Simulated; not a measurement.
Reaction (ligand exchange at the Al–C bond): `C=[C](S)[AlH][OH]` + `BO` → `B[O][AlH][OH]` + `C=CS`

Program: an electronic-structure code. Geometries: PBE0-D4/def2-TZVP. ΔE: electronic, gas phase. CCSD(T)/CBS adds triple-zeta CCSD(T) − MP2 to the extrapolated MP2 energy (def2 sets, frozen cores). This one scheme is used for every species. Functionals use def2-TZVPP. One conformer a species, not always the lowest.

`C=[C](S)[AlH][OH]`:

Cartesian coordinates in Å:
```
C -1.572 -0.185 0.679
C -0.703 -0.234 -0.337
S -1.237 -0.731 -1.938
Al 1.156 0.238 -0.070
O 1.598 0.705 1.495
H -1.239 0.122 1.665
H -2.625 -0.440 0.579
H -0.054 -0.619 -2.564
H 2.196 0.185 -1.264
H 2.481 0.961 1.755
```

`BO`:

```xyz
5

B     0.172    0.361    0.130
O     0.075   -0.974   -0.025
H     1.123    0.766    0.734
H    -0.665    1.094   -0.323
H    -0.705   -1.247   -0.516
```

`B[O][AlH][OH]`:

Cartesian coordinates in Å:
```
B -0.163 -0.256 1.790
O 0.157 -0.119 0.504
Al 0.590 0.047 -1.115
O -0.556 0.499 -2.264
H -0.076 0.692 2.529
H -0.539 -1.324 2.200
H 2.065 -0.219 -1.560
H -1.477 0.681 -2.084
```

`C=CS`:

Cartesian coordinates in Å:
```
C 0.488 0.767 -0.690
C -0.266 -0.087 -0.011
S 0.323 -1.045 1.331
H 1.533 0.931 -0.454
H 0.067 1.330 -1.513
H -1.309 -0.234 -0.266
H -0.835 -1.661 1.604
```

CCSD(T)/CBS gives -121.0 kJ/mol.

(1) Another level gave -144.8 kJ/mol. Which?
A. PBE-QIDH/def2-TZVPP
B. revPBE-D4/def2-TZVPP
C. HF/def2-TZVPP
D. BLYP/def2-TZVPP

Largest T1 diagnostic among the species: 0.014.

Results:

(1) C. HF/def2-TZVPP -144.8, PBE-QIDH -120.4, BLYP -127.5, revPBE-D4 -106.5 kJ/mol.

In def2-TZVPP, CCSD(T) changes the Hartree–Fock value by +24.1 kJ/mol (the triples alone add +5.0 kJ/mol) and MP2 changes it by +23.5 kJ/mol. Leaving LDA and LC-ωPBE aside and taking each functional with its dispersion term where it has one, the values, not all of them listed here, spread over 23.7 kJ/mol, from BHLYP-D4 to revPBE-D4. The D4 term adds +6.3 kJ/mol with B3LYP and +3.4 kJ/mol with PBE0; it sums over pairs of atoms, weighted by their polarisabilities, and B3LYP, whose exchange is more repulsive, gets the larger term.

B3LYP here is the variant with VWN-RPA as its local correlation; programs differ in this.

CCSD(T)/CBS has its own doubt, a few kJ/mol and more with outer-core shells, so smaller differences from it don't rank the levels.

Wall-clock times of runs on species here (5 to 10 atoms): revPBE-D4/def2-TZVPP single point (4 runs), 0.55 to 2.6 s each; PBE-D4/def2-TZVPP single point (4 runs), 0.7 to 2.9 s each; BHLYP-D4/def2-TZVPP single point (4 runs), 0.66 to 3.6 s each; LC-wPBE/def2-TZVPP single point (3 runs), 0.7 to 3.1 s each; CCSD(T)/def2-TZVPP single point (4 runs), 2.5 to 75 s each; PBE0-D4/def2-TZVP vibrational analysis (4 runs), 13 s to 2.4 min each. They ran on 2 to 4 threads of various Intel Xeon processors (where recorded). Some hosts were shared, and the program was a development build.
